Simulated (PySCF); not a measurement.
Gas-phase reaction: 3 C6H5OH (phenol) = 3 O + 2 C3H6 (propylene) + 3 C4H2

Method: PySCF energies plus ideal-gas RRHO corrections (1 bar). 'Table' is the NASA 1993 thermochemical table (part measured, part estimated). After a fit of one offset per element over all species, the range-separated, M06-2X, PBE0/def2-QZVP and CCSD(T)/def2-TZVPP enthalpies, where run, lie to one side of the table for C4H2 (+23 kJ/mol): a fault of the table's entry, another state or a shared error of the levels is possible; this was not checked at source. † marks an energy on the PBE0/def2-TZVP geometry and frequencies; other levels use their own. MP2 and CCSD(T) freeze the core. 6-31G* has spherical d functions here. Open shells (unrestricted): O (multiplicity 3, electronic degeneracy 9); the rest are closed-shell singlets. Spin-orbit splitting is ignored; it lowers the true energy and changes the entropy of O. B3LYP is the form with VWN-RPA correlation. MP2 isn't extrapolated to the basis-set limit; its ΔH°(298 K) is 2478.1 kJ in def2-SVP and 2534.1 kJ in def2-TZVPP. CCSD(T) isn't extrapolated to the basis-set limit. The harmonic model lacks anharmonicity and excited electronic states, which grow with temperature; levels with a mode under 35 cm⁻¹ are left out. Internal rotation in C6H5OH (phenol), C3H6 (propylene) is treated as a harmonic vibration of one conformer, which makes the entropy rough. The table's entry may be an old estimate for C6H5OH (phenol), C4H2 (not checked at source).

```json
[
 {"level": "table", "ΔH°(298 K), kJ": "2426.1", "minus table": "-", "ΔG°(2000 K), kJ": "715.4"},
 {"level": "B3LYP/def2-TZVP†", "ΔH°(298 K), kJ": "2363.7", "minus table": "-62.4", "ΔG°(2000 K), kJ": "660.9"},
 {"level": "CCSD(T)/def2-SVP†", "ΔH°(298 K), kJ": "2348.0", "minus table": "-78.1", "ΔG°(2000 K), kJ": "645.1"},
 {"level": "HF/6-31G*", "ΔH°(298 K), kJ": "1731.6", "minus table": "-694.5", "ΔG°(2000 K), kJ": "59.7"},
 {"level": "M06-2X/def2-TZVP†", "ΔH°(298 K), kJ": "2473.6", "minus table": "47.5", "ΔG°(2000 K), kJ": "770.7"},
 {"level": "MP2/def2-TZVPP†", "ΔH°(298 K), kJ": "2534.1", "minus table": "108.0", "ΔG°(2000 K), kJ": "831.3"},
 {"level": "PBE/def2-SVP", "ΔH°(298 K), kJ": "2699.8", "minus table": "273.7", "ΔG°(2000 K), kJ": "989.3"},
 {"level": "PBE/def2-TZVP†", "ΔH°(298 K), kJ": "2578.6", "minus table": "152.5", "ΔG°(2000 K), kJ": "875.8"},
 {"level": "PBE0/def2-SVP†", "ΔH°(298 K), kJ": "2664.8", "minus table": "238.7", "ΔG°(2000 K), kJ": "962.0"}
]
```
